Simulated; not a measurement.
A set of 12 reactions (group exchange), with CCSD(T)/CBS values in kJ/mol:

```csv
reaction,ΔE
`[SiH3]C[O][SnH3]` + `C=C=CCl` → `C=C=C([SiH3])Cl` + `C[O][SnH3]`,-27.3
`N=C(F)CCl` + CH₄ → `CC(=N)CCl` + H–F,-15.5
`BCOC#N` + `CC1C[SiH2]1` → `C[C@H]1[SiH2][C@@H]1C#N` + `BCO`,-78.3
`CC[O][SnH3]` + `[AlH2][SiH3]` → `[SiH3][AlH][SnH3]` + `CCO`,-33.4
`NBO[SiH2]F` + BH₃ → `BBN` + `O[SiH2]F`,136.5
`[SiH3][NH][SnH2][SiH3]` + SiH₄ → `[SiH3][SnH2][SiH3]` + `N[SiH3]`,-22.8
`F/C(Cl)=C\[SiH3]` + `FCF` → `F/C(Cl)=C\C(F)F` + SiH₄,31.4
`[NH2][Al]([OH])[F]` + `[ZnH][CH2]C1CO1` → `[OH][Al]([F])[ZnH]` + `NCC1CO1`,118.1
`CB(N)[SiH2]C#N` + `CC` → `CC[SiH2]C#N` + `CBN`,-6.7
`N[Si](N)(F)Cl` + SiH₄ → `N[Si](N)([SiH3])Cl` + H–F,163.2
`[AlH2][O]B1CC1` + `O[SiH2]N[SiH3]` → `O[SiH2]N[SiH2][AlH2]` + `OB1CC1`,153.6
`CCCC(C)(C)CC` + `COC#N` → `CCOC#N` + `CCCC(C)CC`,-9.9
```

Calculated with an electronic-structure code (gas phase, PBE0-D4/def2-TZVP geometries, no zero-point term in ΔE). CBS: MP2 limit from def2 TZ/QZ plus the TZ coupled-cluster correction, frozen cores. This one scheme is used for every species. Double bonds are as drawn, so ΔE can hold a change between cis and trans. DFT in def2-TZVPP. B3LYP here is the variant with VWN-RPA as its local correlation; programs differ in this. def2 core potentials past Kr. For Sn outer-core shells are correlated without core-valence functions, which leaves a few kJ/mol of doubt a bond. Scalar relativity is left out up to krypton. Each species was taken in one conformer, which may not be the lowest. Close contacts that the SMILES don't draw, and that count in the energies: O···B 1.68 Å in `BCO`.

Give the mean, mean absolute and largest difference (level minus CCSD(T)/CBS, kJ/mol) for: PBE-D4, PBE0-D4, ωB97X-V, B2PLYP, r2SCAN, PBE0, B3LYP, HF/def2-TZVPP, CCSD/def2-TZVPP, CCSD(T)/def2-TZVPP, HF/def2-QZVPP, MP2/def2-QZVPP, HF/CBS(def2), MP2/CBS(def2). (Best estimate.)

The program gave:
```json
{"level": "PBE-D4", "mean": "-7.3", "mean absolute": "13.3", "largest": "-25.0"}
{"level": "PBE0-D4", "mean": "-6.0", "mean absolute": "10.5", "largest": "-19.1"}
{"level": "ωB97X-V", "mean": "1.1", "mean absolute": "5.7", "largest": "18.7"}
{"level": "B2PLYP", "mean": "2.7", "mean absolute": "5.6", "largest": "16.5"}
{"level": "r2SCAN", "mean": "0.7", "mean absolute": "6.4", "largest": "25.9"}
{"level": "PBE0", "mean": "-6.3", "mean absolute": "11.9", "largest": "-21.5"}
{"level": "B3LYP", "mean": "1.1", "mean absolute": "9.5", "largest": "24.8"}
{"level": "HF/def2-TZVPP", "mean": "8.5", "mean absolute": "16.8", "largest": "40.9"}
{"level": "CCSD/def2-TZVPP", "mean": "1.6", "mean absolute": "3.0", "largest": "9.2"}
{"level": "CCSD(T)/def2-TZVPP", "mean": "0.9", "mean absolute": "1.9", "largest": "5.5"}
{"level": "HF/def2-QZVPP", "mean": "9.3", "mean absolute": "17.5", "largest": "41.4"}
{"level": "MP2/def2-QZVPP", "mean": "2.3", "mean absolute": "6.1", "largest": "15.7"}
{"level": "HF/CBS(def2)", "mean": "9.4", "mean absolute": "17.6", "largest": "41.4"}
{"level": "MP2/CBS(def2)", "mean": "1.6", "mean absolute": "5.9", "largest": "15.7"}
```

The largest T1 diagnostic in the set is 0.015, for `[OH][Al]([F])[ZnH]` (customary mark 0.02).

CCSD(T)/CBS is a level of theory with its own doubt, and the functionals carry their triple-zeta basis error, so these figures describe this set and don't rank the functionals.

Wall-clock times of runs on species here (2 to 26 atoms): PBE-D4/def2-TZVPP single point (45 runs), 0.2 to 4.3 s each on 2 to 6 threads, plus one NVIDIA H100 GPU for 3 of the runs; PBE0-D4/def2-TZVPP single point (45 runs), 0.15 to 4.9 s each on 2 to 6 threads, plus one NVIDIA H100 GPU for 3 of the runs; CCSD(T)/def2-QZVPP single point (8 runs), 0.75 s to 4.8 min each on 2 to 4 threads, plus one NVIDIA H100 GPU for one of the runs; MP2/def2-QZVPP single point (35 runs), 5.5 to 52 s each on 2 to 6 threads, plus one NVIDIA H100 GPU for 2 of the runs; CCSD(T)/def2-TZVPP single point (43 runs), 0.25 s to 18 min each on 2 to 6 threads, plus one NVIDIA H100 GPU for 2 of the runs; PBE0-D4/def2-TZVP vibrational analysis (31 runs), 1.2 s to 3.8 min each on 2 to 4 threads. They ran on various AMD EPYC, Arm Neoverse and Intel Xeon processors (where recorded). Some hosts and some GPUs were shared, so the times are rough. The program was a development build.
